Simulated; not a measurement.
COS, triplet, at a GFN2-xTB geometry (a higher spin typed on purpose: for a closed-shell molecule this is an excited state); MP2/6-31G.

This input is right and runs as meant.

Input for the program:
Input:
```yaml
crystal:
  periodic: [false, false, false]
  atoms:
    - {symbol: O, position_ang: [-1.61038921, -0.05734526, -0.06614538]}
    - {symbol: C, position_ang: [-0.58674147, 0.48825900, 0.14288258]}
    - {symbol: S, position_ang: [1.02522266, -0.15442449, -0.02050827]}
basis:
  gaussian:
    orbitals: 6-31G
magnetization: {spin_polarized: true, initial_magnetization: 2}
correlation: {method: mp2}
```

It converges to -510.32175 Eh.

Edit:
```diff
   gaussian:
-    orbitals: 6-31G
+    orbital: 6-31G
 magnetization: {spin_polarized: true, initial_magnetization: 2}
```

**Question.** What happens when this is run?

**Answer.** A key is misspelt. The program stops before any SCF cycle: `Error: YAML parse error: error: line 9 column 5: unknown field 'orbital', expected one of orbitals, fitting, final_grid, nuclear_model, ghost_atoms, point_charges, symmetry_tolerance_ang, pivot_positions_ang, initial_orbitals, maximum_overlap, occupation`.

Edit:
```diff
     orbitals: 6-31G
+total_charge: 1
 magnetization: {spin_polarized: true, initial_magnetization: 2}
```

**Question.** What happens when this is run?

**Answer.** The charge was typed as 1. The program stops before any SCF cycle: `Error: a molecule whose nuclei and cores have a total charge of 30 cannot have a net charge of 1 together with 2 unpaired electrons`.

Edit:
```diff
   atoms:
-    - {symbol: O, position_ang: [-1.61038921, -0.05734526, -0.06614538]}
+    - {symbol: O, position: [-1.61038921, -0.05734526, -0.06614538]}
```

**Question.** What does the program do after this edit?

**Answer.** position was typed without its unit. The program stops before any SCF cycle: `Error: invalid value for 'crystal.atoms': an atom of a molecule in open space has symbol and position_ang alone`.
